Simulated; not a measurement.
Species: Ba3+. Configuration: [Kr] 4d9 5s2 5p5 4f1 (not the ground configuration).

All-electron calculation, scalar-relativistic Kohn-Sham, PBE, spin-unpolarised, spherical densities, finite nucleus; Fermi nuclear charge, rms radius 4.8378 fm. Program: a radial shooting solver on a logarithmic mesh with Libxc functionals.

Energy parts (Ry):
| part | energy |
|---|---|
| total | -16259.7925 |
| kinetic | 17164.2113 |
| electron-nucleus | -39228.2115 |
| Hartree | 6196.9484 |
| exchange-correlation | -392.7407 |

Orbitals (lengths in bohr, moments of r in powers of bohr; r(90%) holds 90 % of the orbital's charge):
\begin{tabular}{lrrr}
orbital & occ. & eigenvalue (Ry) & r(90%) \\ \hline
1s & 2 & -2740.811 & 0.0461 \\
2s & 2 & -435.3088 & 0.170 \\
2p & 6 & -390.6307 & 0.157 \\
3s & 2 & -93.68934 & 0.428 \\
3p & 6 & -79.36326 & 0.434 \\
3d & 10 & -58.56935 & 0.417 \\
4s & 2 & -20.10035 & 0.965 \\
4p & 6 & -15.46264 & 1.04 \\
4d & 9 & -8.72008 & 1.19 \\
4f & 1 & -1.80644 & 2.09 \\
5s & 2 & -4.32418 & 2.27 \\
5p & 5 & -3.15285 & 2.62 \\
\end{tabular}

The highest occupied level is 4f at -24.578 eV. Summed over all electrons, <r^2> = 38.78 bohr^2, which gives a Langevin (diamagnetic) susceptibility term of -30.7 x 10^-6 cm^3/mol. The electron density at the nucleus is 3.344e+05 e/bohr^3 (large components only). The density falls to 0.001 e/bohr^3 at r = 3.56 bohr.

The calculation behind this needed 0.13 s of wall time on one thread (processor not recorded).
